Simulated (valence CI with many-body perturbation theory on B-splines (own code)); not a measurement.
# Sg³⁴⁺: calculated level list

Calculated by relativistic CI+MBPT: four valence electrons over a frozen Dirac-Fock core [Xe] 4f14, a basis of 7 s, 7 p, 8 d, 6 f, 4 g, 1 h functions for each j, with the one-electron correlation potential Σ1 (screened to all orders), the two-electron term Σ2, the three-electron term Σ3, Breit, model QED; selected single and double excitations, second order for the rest, scaled by the run's own slope (own B-spline code, finite nucleus).

The last digits are not significant, and no measured levels were compared; by estimate large intervals hold to a few tenths of a per cent, small ones and those within an open d or f shell to about a per cent. Only levels of the ground parity were solved; by the run's estimate the other parity begins above the list, which can be wrong where configurations are misplaced.

Levels 1 to 31 of 31, with energies above the lowest level, (5d3/2^4) J=0. "Leading %" is the weight of the configuration and term that name the level; weights of strongly mixed levels are sums over their largest components and can fall short, so below about 35 % the name and the second component can differ from the true leading terms, or belong to a minority configuration. In the jj column 3d3/2^4 stands for four electrons in 3d with j = 3/2. Lifetimes count E1, E2, E3, M1 and M2 decay at the calculated energies, and are blank where another channel may lead or the interval is too uncertain; long ones can be off by a factor of two.

| No. | Configuration | Term | J | E (cm⁻¹) | Leading % | Second component | Lifetime | g | Leading jj |
| --- | --- | --- | --- | --- | --- | --- | --- | --- | --- |
| 1 | 5d4 | 3P | 0 | 0 | 61 | 24 % 5d4 5D |  |  | 5d3/2^4 (99 %) |
| 2 | 5d4 | 5D | 1 | 204230 | 55 | 45 % 5d4 3P | 4.92 μs | 1.498 | 5d3/2^3 5d5/2 (99 %) |
| 3 | 5d4 | 3F | 4 | 235270 | 27 | 25 % 5d4 1G |  | 1.060 | 5d3/2^3 5d5/2 (99 %) |
| 4 | 5d4 | 5D | 2 | 241060 | 28 | 20 % 5d4 1D | 767 μs | 1.188 | 5d3/2^3 5d5/2 (97 %) |
| 5 | 5d4 | 3F | 3 | 248250 | 31 | 20 % 5d4 3G | 51.1 ms | 1.105 | 5d3/2^3 5d5/2 (98 %) |
| 6 | 5d4 | 5D | 2 | 429410 | 58 | 14 % 5d4 3P | 2.91 μs | 1.327 | 5d3/2^2 5d5/2^2 (98 %) |
| 7 | 5d4 | 5D | 0 | 430050 | 67 | 23 % 5d4 1S | 2.15 μs |  | 5d3/2^2 5d5/2^2 (99 %) |
| 8 | 5d4 | 3H | 4 | 439040 | 40 | 33 % 5d4 5D | 4.87 μs | 1.142 | 5d3/2^2 5d5/2^2 (99 %) |
| 9 | 5d4 | 5D | 3 | 441350 | 48 | 28 % 5d4 3G | 4.90 μs | 1.195 | 5d3/2^2 5d5/2^2 (97 %) |
| 10 | 5d4 | 3H | 5 | 452750 | 66 | 34 % 5d4 3G | 9.90 μs | 1.087 | 5d3/2^2 5d5/2^2 (100 %) |
| 11 | 5d4 | 1I | 6 | 462080 | 55 | 45 % 5d4 3H | 6.58 ms | 1.071 | 5d3/2^2 5d5/2^2 (100 %) |
| 12 | 5d4 | 3D | 1 | 462170 | 45 | 38 % 5d4 3P | 5.26 μs | 1.048 | 5d3/2^2 5d5/2^2 (98 %) |
| 13 | 5d4 | 3F | 3 | 469310 | 45 | 22 % 5d4 3G | 7.62 μs | 1.055 | 5d3/2^2 5d5/2^2 (99 %) |
| 14 | 5d4 | 3G | 4 | 473430 | 52 | 40 % 5d4 1G | 23.6 μs | 1.036 | 5d3/2^2 5d5/2^2 (99 %) |
| 15 | 5d4 | 3F | 2 | 475550 | 34 | 29 % 5d4 3P | 15.7 μs | 1.072 | 5d3/2^2 5d5/2^2 (99 %) |
| 16 | 5d4 | 3F | 2 | 504850 | 53 | 28 % 5d4 3P | 4.39 μs | 0.971 | 5d3/2^2 5d5/2^2 (98 %) |
| 17 | 5d4 | 3F | 4 | 515870 | 64 | 30 % 5d4 1G | 16.0 μs | 1.178 | 5d3/2^2 5d5/2^2 (99 %) |
| 18 | 5d4 | 1D | 2 | 544930 | 49 | 25 % 5d4 3P | 67.9 μs | 1.094 | 5d3/2^2 5d5/2^2 (97 %) |
| 19 | 5d4 | 1S | 0 | 583930 | 53 | 46 % 5d4 3P | 15.0 μs |  | 5d3/2^2 5d5/2^2 (94 %) |
| 20 | 5d4 | 5D | 4 | 665230 | 42 | 23 % 5d4 3H | 2.39 μs | 1.182 | 5d3/2 5d5/2^3 (98 %) |
| 21 | 5d4 | 3F | 3 | 667060 | 40 | 35 % 5d4 5D | 2.14 μs | 1.227 | 5d3/2 5d5/2^3 (98 %) |
| 22 | 5d4 | 3D | 1 | 678590 | 45 | 30 % 5d4 3P | 1.76 μs | 1.048 | 5d3/2 5d5/2^3 (99 %) |
| 23 | 5d4 | 3G | 5 | 684520 | 66 | 34 % 5d4 3H | 4.27 μs | 1.140 | 5d3/2 5d5/2^3 (100 %) |
| 24 | 5d4 | 3H | 6 | 687450 | 55 | 45 % 5d4 1I | 5.14 μs | 1.089 | 5d3/2 5d5/2^3 (100 %) |
| 25 | 5d4 | 3F | 2 | 700950 | 45 | 36 % 5d4 3P | 2.77 μs | 1.060 | 5d3/2 5d5/2^3 (98 %) |
| 26 | 5d4 | 3D | 3 | 706230 | 36 | 29 % 5d4 1F | 3.65 μs | 1.089 | 5d3/2 5d5/2^3 (99 %) |
| 27 | 5d4 | 1S | 0 | 722050 | 68 | 26 % 5d4 3P | 4.65 μs |  | 5d3/2 5d5/2^3 (93 %) |
| 28 | 5d4 | 3P | 1 | 737430 | 87 | 10 % 5d4 3D | 3.08 μs | 1.395 | 5d3/2 5d5/2^3 (99 %) |
| 29 | 5d4 | 3F | 3 | 739210 | 62 | 34 % 5d4 1F | 4.26 μs | 1.060 | 5d3/2 5d5/2^3 (100 %) |
| 30 | 5d4 | 1G | 4 | 742180 | 62 | 24 % 5d4 3F | 4.00 μs | 1.055 | 5d3/2 5d5/2^3 (99 %) |
| 31 | 5d4 | 1D | 2 | 748130 | 54 | 27 % 5d4 3P | 4.28 μs | 1.122 | 5d3/2 5d5/2^3 (96 %) |

The ionisation energy to 5d3 4F_3/2 of the next ion comes out as 1143.8 eV (NIST: 1143 ± 5 eV (theoretical)). All 31 levels together are meant to be complete up to 778050 cm⁻¹.

The run behind this took 65 s on one thread of Arm Neoverse V2. The host was shared with other jobs, which can slow a run.
